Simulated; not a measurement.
C3H2F4 (`F/C=C\C(F)(F)F`), relaxed with RKS PBE-D4/def2-SVP from a rough embedded geometry. The force threshold is 0.03 eV/Å; the program also tests the step.

The species carries charge 0 and has multiplicity 1.

Start:

```xyz
9

F     0.844   -1.750    0.783
C    -0.133   -1.422   -0.089
C    -0.437   -0.161   -0.352
C     0.247    1.100    0.143
F     0.757    1.817   -0.841
F    -0.646    1.830    0.817
F     1.212    0.808    1.067
H    -0.605   -2.282   -0.451
H    -1.241    0.061   -1.078
```

```json
{"step": "1", "energy (eV)": "-13985.6855", "largest force (eV/Å)": "2.261", "largest move (Å)": "0.000"}
{"step": "2", "energy (eV)": "-13985.8321", "largest force (eV/Å)": "1.117", "largest move (Å)": "0.045"}
{"step": "3", "energy (eV)": "-13985.8526", "largest force (eV/Å)": "0.732", "largest move (Å)": "0.038"}
{"step": "4", "energy (eV)": "-13985.8654", "largest force (eV/Å)": "0.374", "largest move (Å)": "0.040"}
{"step": "5", "energy (eV)": "-13985.8722", "largest force (eV/Å)": "0.173", "largest move (Å)": "0.041"}
{"step": "6", "energy (eV)": "-13985.8739", "largest force (eV/Å)": "0.018", "largest move (Å)": "0.011"}
```

End:

```xyz
9

F     0.869   -1.793    0.765
C    -0.107   -1.421   -0.061
C    -0.423   -0.149   -0.349
C     0.237    1.087    0.177
F     0.778    1.809   -0.838
F    -0.675    1.891    0.784
F     1.216    0.832    1.067
H    -0.644   -2.281   -0.496
H    -1.252    0.025   -1.050
```

It took 3.7 s on 4 threads of an INTEL XEON PLATINUM 8581C on a shared host, with 0.17 GiB of host memory at the peak.

Hardware used for the timed run behind this: 4 threads of Intel Xeon Platinum 8581C. The machine was shared, and the program was a development build.
